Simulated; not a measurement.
All-electron atom: Xe+ in [Kr] 4d10 5s1.75 5p5 5d0.25 (fractional occupations, a model configuration). Calculated with a radial shooting solver on a logarithmic mesh with Libxc functionals: scalar-relativistic Kohn-Sham, LDA (Slater exchange, VWN5 correlation), spin-unpolarised, spherical densities, finite nucleus; Fermi nuclear charge, rms radius 4.7859 fm.

Unscreened Slater integrals over Kohn-Sham orbitals (hartree).

\begin{tabular}{lr}
integral & value \\ \hline
F0(5d,5d) & 0.23800 \\
F2(5d,5d) & 0.12109 \\
F4(5d,5d) & 0.078578 \\
F0(5d,5p) & 0.29042 \\
F2(5d,5p) & 0.12439 \\
G1(5d,5p) & 0.13313 \\
G3(5d,5p) & 0.081212 \\
F0(5d,5s) & 0.29982 \\
G2(5d,5s) & 0.072772 \\
F0(5d,4d) & 0.31751 \\
F2(5d,4d) & 0.046644 \\
F4(5d,4d) & 0.017467 \\
G0(5d,4d) & 0.0095533 \\
G2(5d,4d) & 0.011127 \\
G4(5d,4d) & 0.0089822 \\
F0(5p,5p) & 0.41633 \\
F2(5p,5p) & 0.22295 \\
F0(5p,5s) & 0.45058 \\
G1(5p,5s) & 0.29676 \\
F0(5p,4d) & 0.52385 \\
F2(5p,4d) & 0.14373 \\
G1(5p,4d) & 0.043414 \\
G3(5p,4d) & 0.040746 \\
F0(5s,5s) & 0.49735 \\
F0(5s,4d) & 0.60939 \\
G2(5s,4d) & 0.072720 \\
F0(4d,4d) & 1.0297 \\
F2(4d,4d) & 0.52140 \\
F4(4d,4d) & 0.34650 \\
\end{tabular}

Derived for the open shells (J is the average intra-shell exchange parameter used in DFT+U). 5p: J = F2/5 = 0.04459 hartree. 5d: Racah B = F2/49 - 5 F4/441 = 0.001580 hartree, C = 35 F4/441 = 0.006236 hartree, C/B = 3.95, F4/F2 = 0.649, J = (F2 + F4)/14 = 0.01426 hartree.

Time and hardware: the run behind this took 0.15 s of wall time on one thread (processor not recorded).
